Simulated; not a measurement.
I I, 53 electrons, occupied as [Kr] 4d10 5s2 5p5. Calculated with a radial shooting solver on a logarithmic mesh with Libxc functionals: non-relativistic Kohn-Sham, PBE, spin-polarised, spherical densities, point nucleus; open shells are filled with parallel spins first (spin-orbit coupling, left out, can overturn this in heavy ions); relativity is left out, which matters for an element this heavy.

Local quantities along the radius. ELF = 1/(1 + alpha^2) is the electron localisation function; alpha = (tau - tau_W)/tau_unif compares the Pauli kinetic energy density with that of the uniform gas (summed over spins); s = |grad rho|/(2 (3 pi^2)^(1/3) rho^(4/3)) is the reduced gradient.

r (bohr),ELF,alpha,s
0.001096,1.000,0.02016,0.3775
0.001266,1.000,0.02065,0.3797
0.001462,1.000,0.02124,0.3824
0.001688,1.000,0.02193,0.3854
0.001949,0.999,0.02276,0.3889
0.002251,0.999,0.02377,0.3930
0.0026,0.999,0.02498,0.3978
0.003003,0.999,0.02646,0.4034
0.003468,0.999,0.02828,0.4099
0.004005,0.999,0.03055,0.4175
0.004625,0.999,0.03339,0.4264
0.005342,0.999,0.03702,0.4369
0.006169,0.998,0.04170,0.4492
0.007124,0.998,0.04785,0.4637
0.008228,0.997,0.05610,0.4807
0.009502,0.995,0.06739,0.5008
0.01097,0.993,0.08324,0.5243
0.01267,0.989,0.1061,0.5516
0.01464,0.981,0.1399,0.5831
0.0169,0.965,0.1913,0.6181
0.01952,0.931,0.2713,0.6551
0.02255,0.864,0.3969,0.6895
0.02604,0.742,0.5903,0.7119
0.03007,0.572,0.8658,0.7065
0.03473,0.414,1.190,0.6542
0.04011,0.327,1.434,0.5491
0.04632,0.325,1.440,0.4193
0.05349,0.405,1.213,0.3178
0.06178,0.539,0.9247,0.2777
0.07135,0.665,0.7099,0.2942
0.0824,0.734,0.6026,0.3466
0.09592,0.731,0.6063,0.4194
0.1108,0.648,0.7378,0.4825
0.1279,0.492,1.017,0.5036
0.1478,0.358,1.339,0.4402
0.1706,0.344,1.382,0.3127
0.1971,0.461,1.081,0.2287
0.2276,0.631,0.7644,0.2439
0.2628,0.740,0.5932,0.3320
0.3035,0.756,0.5684,0.4645
0.3506,0.649,0.7359,0.6197
0.4049,0.374,1.295,0.7148
0.4676,0.191,2.060,0.5508
0.54,0.270,1.645,0.2443
0.6236,0.569,0.8703,0.1848
0.7202,0.752,0.5739,0.2927
0.8318,0.773,0.5417,0.4465
0.9606,0.690,0.6700,0.6156
1.109,0.500,1.000,0.7722
1.281,0.296,1.540,0.8289
1.48,0.238,1.790,0.7078
1.709,0.366,1.316,0.5596
1.973,0.619,0.7837,0.5564
2.279,0.773,0.5414,0.6772
2.632,0.802,0.4966,0.8797
3.04,0.752,0.5737,1.167
3.511,0.627,0.7716,1.577
4.054,0.428,1.155,2.181
4.682,0.219,1.886,3.120
5.407,0.081,3.366,4.694
6.245,0.022,6.683,7.529
7.212,0.004,15.12,12.96
8.329,0.001,39.92,24.10

On this mesh the ELF has minima near r = 0.046, 0.17, 0.47, 1.5 bohr, which separate the shells, and maxima near 0.082 (0.73), 0.30 (0.76), 0.83 (0.77), 2.6 (0.80).

Timing: the run behind this took 0.21 s of wall time on one thread of Arm Neoverse V2. The host was shared, so the time is rough.
